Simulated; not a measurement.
# A geometry optimisation of C2H3FSi2 with B3LYP-D3(BJ)/def2-SVP

The starting geometry of this gas-phase singlet was optimised with GFN2-xTB.

```xyz
8

C     0.1802    0.3042   -3.5686
C     0.1933    1.8171   -3.5112
F     0.9366    4.2401   -2.6617
Si   -0.7841    2.9209   -4.5131
Si    1.3310    2.6326   -2.2880
H     0.8684   -0.1157   -2.8350
H     0.4793   -0.0650   -4.5533
H    -0.8141   -0.1002   -3.3611
```

Question: Predict what it relaxes into with B3LYP-D3(BJ)/def2-SVP.

Answer: A new bond forms, giving a structure with F3 bridging Si5 and Si4, given below by its coordinates. Distances that change by over a tenth: F3–Si5 (1.70 → 1.90 Å). Contacts that close: F3–Si4 (2.85 → 1.90 Å).

The energy falls by 0.28 eV over 26 steps:

```json
{"step": "1", "E − E(last) (eV)": "0.275"}
{"step": "4", "E − E(last) (eV)": "0.132"}
{"step": "7", "E − E(last) (eV)": "0.047"}
{"step": "9", "E − E(last) (eV)": "0.009"}
{"step": "12", "E − E(last) (eV)": "0.004"}
{"step": "15", "E − E(last) (eV)": "0.004"}
{"step": "18", "E − E(last) (eV)": "0.002"}
{"step": "20", "E − E(last) (eV)": "0.001"}
{"step": "23", "E − E(last) (eV)": "0.000"}
{"step": "26", "E − E(last) (eV)": "0.000"}
```

Final geometry (Å):

```yaml
atoms:
  - { symbol: C, position_ang: [0.1848, 0.2692, -3.5675] }
  - { symbol: C, position_ang: [0.3451, 1.7600, -3.3973] }
  - { symbol: F, position_ang: [0.6105, 4.2172, -3.1186] }
  - { symbol: Si, position_ang: [-0.7267, 3.1094, -3.8988] }
  - { symbol: Si, position_ang: [1.5346, 2.6994, -2.4362] }
  - { symbol: H, position_ang: [0.6012, -0.3046, -2.7219] }
  - { symbol: H, position_ang: [0.7108, -0.0794, -4.4734] }
  - { symbol: H, position_ang: [-0.8695, -0.0373, -3.6785] }
```

Frequencies at the end are all real (lowest 77 cm⁻¹). Run with an electronic-structure code, 76 s on 1 thread of Arm Neoverse V2, with other jobs on the host.
